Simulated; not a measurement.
La V, 53 electrons, occupied as [Kr] 4d10 5s2 5p4.75 6s0.25 (fractional occupations, a model configuration).

All-electron calculation, scalar-relativistic Kohn-Sham, r2SCAN, spin-polarised, spherical densities, finite nucleus; open shells are filled with parallel spins first (spin-orbit coupling, left out, can overturn this in heavy ions); meta-GGA in the generalised Kohn-Sham scheme; Fermi nuclear charge, rms radius 4.855 fm. Program: a radial shooting solver on a logarithmic mesh with Libxc functionals.

Energy parts (eV):
total: -231039.07
kinetic: 244386.96
electron-nucleus: -557012.56
Hartree: 87095.82
exchange-correlation: -5509.29

Orbitals (lengths in bohr, moments of r in powers of bohr; r(max) is where P^2 peaks):
\begin{tabular}{lrrr}
orbital & occ. & eigenvalue (eV) & r(max) \\ \hline
1s up & 1 & -38853.87 & 0.01608 \\
1s down & 1 & -38853.73 & 0.01608 \\
2s up & 1 & -6237.671 & 0.09089 \\
2s down & 1 & -6237.644 & 0.09089 \\
2p up & 3 & -5591.581 & 0.07314 \\
2p down & 3 & -5591.489 & 0.07314 \\
3s up & 1 & -1372.611 & 0.2600 \\
3s down & 1 & -1372.541 & 0.2600 \\
3p up & 3 & -1165.082 & 0.2545 \\
3p down & 3 & -1164.985 & 0.2546 \\
3d up & 5 & -867.2232 & 0.2104 \\
3d down & 5 & -867.1193 & 0.2104 \\
4s up & 1 & -311.3995 & 0.6081 \\
4s down & 1 & -311.1837 & 0.6083 \\
4p up & 3 & -243.4510 & 0.6348 \\
4p down & 3 & -243.2489 & 0.6351 \\
4d up & 5 & -144.7924 & 0.6708 \\
4d down & 5 & -144.5253 & 0.6710 \\
5s up & 1 & -77.2965 & 1.396 \\
5s down & 1 & -75.6995 & 1.395 \\
5p up & 3 & -59.2190 & 1.548 \\
5p down & 1.75 & -57.6211 & 1.547 \\
5d up & 0 & -34.8575 & 1.922 \\
5d down & 0 & -33.1474 & 1.915 \\
6s up & 0.25 & -28.4850 & 3.090 \\
6p up & 0 & -23.1789 & 3.514 \\
\end{tabular}

The highest occupied level is 6s up at -28.485 eV. The configuration is held as typed, so some empty levels lie below it. Spin moment in Bohr magnetons: 1.5.

The calculation behind this took 0.31 s of wall time on one thread (processor not recorded).
